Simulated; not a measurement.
Mt XII, 98 electrons, occupied as [Hg] 5f(5/2: 5, 7/2: 8) 6p(1/2: 2, 3/2: 3) (not the ground configuration).

Calculated with a radial shooting solver on a logarithmic mesh with Libxc functionals: Dirac Kohn-Sham, PBE, spin-unpolarised, spherical densities, finite nucleus; Fermi nuclear charge, rms radius 6.02 fm (estimated from 0.836 A^(1/3) + 0.57 fm).

Energy parts (eV):
| part | energy |
|---|---|
| total | -1195069.50 |
| kinetic | 1656155.19 |
| electron-nucleus | -3246217.97 |
| Hartree | 412909.49 |
| exchange-correlation | -17916.22 |

Orbitals (lengths in bohr, moments of r in powers of bohr; r(90%) holds 90 % of the orbital's charge):
orbital,occ.,eigenvalue (eV),<1/r>,r(90%)
1s1/2,2,-177960.5,173.6,0.0196
2s1/2,2,-35815.45,46.06,0.0684
2p1/2,2,-34861.74,46.52,0.0579
2p3/2,4,-25565.77,27.83,0.0751
3s1/2,2,-9645.177,16.26,0.167
3p1/2,2,-9180.735,16.27,0.159
3p3/2,4,-6947.539,11.30,0.190
3d3/2,4,-6217.005,11.20,0.168
3d5/2,6,-5822.147,10.41,0.177
4s1/2,2,-2832.120,6.934,0.345
4p1/2,2,-2606.748,6.854,0.343
4p3/2,4,-1977.539,5.160,0.401
4d3/2,4,-1625.313,4.991,0.399
4d5/2,6,-1520.682,4.712,0.415
4f5/2,6,-1057.648,4.494,0.399
4f7/2,8,-1027.215,4.390,0.406
5s1/2,2,-838.9530,3.196,0.674
5p1/2,2,-739.8427,3.093,0.692
5p3/2,4,-563.2877,2.438,0.809
5d3/2,4,-418.2308,2.235,0.875
5d5/2,6,-392.6194,2.121,0.911
6s1/2,2,-276.7713,1.445,1.35
6p1/2,2,-240.8253,1.350,1.44
5f5/2,5,-222.7328,1.755,1.11
5f7/2,8,-217.4620,1.714,1.13
6p3/2,3,-200.3804,1.103,1.67

The highest occupied level is 6p3/2 at -200.38 eV. The electron density at the nucleus is 2.675e+07 e/bohr^3. Summed over all electrons, <r^2> = 27.37 bohr^2, which gives a Langevin (diamagnetic) susceptibility term of -21.7 x 10^-6 cm^3/mol. The density falls to 0.001 e/bohr^3 at r = 2.38 bohr.

Run time: the run behind this took 0.24 s of wall time on one thread (processor not recorded).
